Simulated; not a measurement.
Stretching the B1–H2 bond in CH7BO (SMILES B.CO) (multiplicity 1 held, fragments rigid). Energies count from the point at 1.208 Å.
Geometry at that point (charge 0, multiplicity 1):
```xyz
10

B     -1.28612    -0.28226    -0.59952
H     -1.70876    -0.75201     0.43020
H     -1.57222     0.87009    -0.78464
H     -1.36847    -1.00158    -1.55995
C      0.79499     0.50931     0.81305
O      0.36802    -0.21635    -0.36034
H      0.34598     0.07549     1.70621
H      0.43840     1.52556     0.67830
H      1.88230     0.49120     0.86493
H      0.69924    -1.12255    -0.33303
```

R- and RO- levels are restricted; in cc, def2 and unpolarised 6-31G sets they are followed outwards from rest. U- levels take the lowest unrestricted solution at each point, which mixes spins at long bonds. Curves can end on different states.

Codes used: the program. Each number belongs to the level named beside it.

Energies in kcal/mol.

| R (Å) | R-HF/cc-pVTZ | R-PBE/cc-pVTZ | R-r2SCAN/cc-pVTZ | U-wB97X-V/cc-pVTZ |
|---|---|---|---|---|
| 0.967 | 22.9 | 23.3 | 22.5 | 23.2 |
| 1.087 | 4.5 | 4.9 | 4.5 | 4.8 |
| 1.208 | 0.0 | 0.0 | 0.0 | 0.0 |
| 1.329 | 3.1 | 2.4 | 2.8 | 2.7 |
| 1.450 | 10.2 | 8.6 | 9.5 | 9.4 |
| 1.631 | 24.2 | 21.1 | 22.7 | 22.9 |
| 1.812 | 39.4 | 34.5 | 36.7 | 37.5 |
| 2.114 | 63.2 | 55.3 | 58.4 | 60.7 |
| 2.416 | 83.7 | 72.6 | 76.5 | 80.7 |
| 2.779 | 103.9 | 88.8 | 93.7 | 96.5 |
| 3.262 | 125.0 | 104.0 | 110.0 | 105.8 |
| 3.866 | 144.9 | 116.0 | 123.1 | 109.3 |

Doubts at one or more of the structures used: a restricted determinant that unrestricted orbitals would lower (R-HF/cc-pVTZ, R-PBE/cc-pVTZ, R-r2SCAN/cc-pVTZ); a spin-contaminated determinant (U-wB97X-V/cc-pVTZ).
